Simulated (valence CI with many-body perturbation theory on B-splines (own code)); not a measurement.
# Pa⁴¹⁺: fill in the table

Calculated by relativistic CI+MBPT: four valence electrons over a frozen Dirac-Fock core [Kr] 4d10, radial functions for each j: 7 s, 7 p, 7 d, 7 f, 4 g, 2 h, with the one-electron correlation potential Σ1 (screened to all orders), the two-electron term Σ2, the three-electron term Σ3, Breit, model QED; selected single and double excitations, second order for the rest, scaled by the run's own slope (own B-spline code, finite nucleus).

The last digits are not significant, and no measured levels were compared; by estimate large intervals hold to a few tenths of a per cent, small ones and those within an open d or f shell to about a per cent. Excitations out of the core, of the other parity, are not computed and may begin above about 241 eV (a cautious bound); beyond it only levels of the ground parity were kept, without lifetimes.

| Level | E (eV) |
| --- | --- |
| (4f5/2^4) J=4 | 0.000 |
| (4f5/2^4) J=2 | 5.598 |
| (4f5/2^3 4f7/2) J=5 [a] | 9.867 |
| (4f5/2^3 4f7/2) J=4 [a] | ? |
| (4f5/2^3 4f7/2) J=6 [a] | 14.148 |
| (4f5/2^3 4f7/2) J=1 [a] | 14.365 |
| (4f5/2^3 4f7/2) J=7 | 15.490 |
| (4f5/2^3 4f7/2) J=3 [a] | ? |
| (4f5/2^3 4f7/2) J=2 [a] | 16.242 |
| (4f5/2^3 4f7/2) J=8 | 16.337 |
| (4f5/2^4) J=0 | ? |
| (4f5/2^3 4f7/2) J=3 [b] | ? |
| (4f5/2^3 4f7/2) J=2 [b] | 17.761 |
| (4f5/2^3 4f7/2) J=5 [b] | ? |
| (4f5/2^3 4f7/2) J=4 [b] | 22.652 |
| (4f5/2^2 4f7/2^2) J=6 [a] | ? |
| (4f5/2^3 4f7/2) J=1 [b] | 25.292 |
| (4f5/2^2 4f7/2^2) J=7 [a] | 25.294 |
| (4f5/2^3 4f7/2) J=4 [c] | 26.125 |
| (4f5/2^2 4f7/2^2) J=8 [a] | 26.614 |

Levels are named by their leading jj configuration (3d3/2^4 stands for four electrons in 3d with j = 3/2), which in mixed levels can hold well under half, so a name can repeat and another be missing. Letters in brackets count levels of one name in rising energy.

Question: The levels stand in rising order. What does the calculation give for the missing energies?

Answer: (4f5/2^3 4f7/2) J=4 [a] 13.481; (4f5/2^3 4f7/2) J=3 [a] 15.883; (4f5/2^4) J=0 16.453; (4f5/2^3 4f7/2) J=3 [b] 16.866; (4f5/2^3 4f7/2) J=5 [b] 19.829; (4f5/2^2 4f7/2^2) J=6 [a] 23.248.

The calculation behind this took 3.8 min of wall time on one thread of Intel Xeon at 2.3 GHz. The host was shared, so the time is rough.
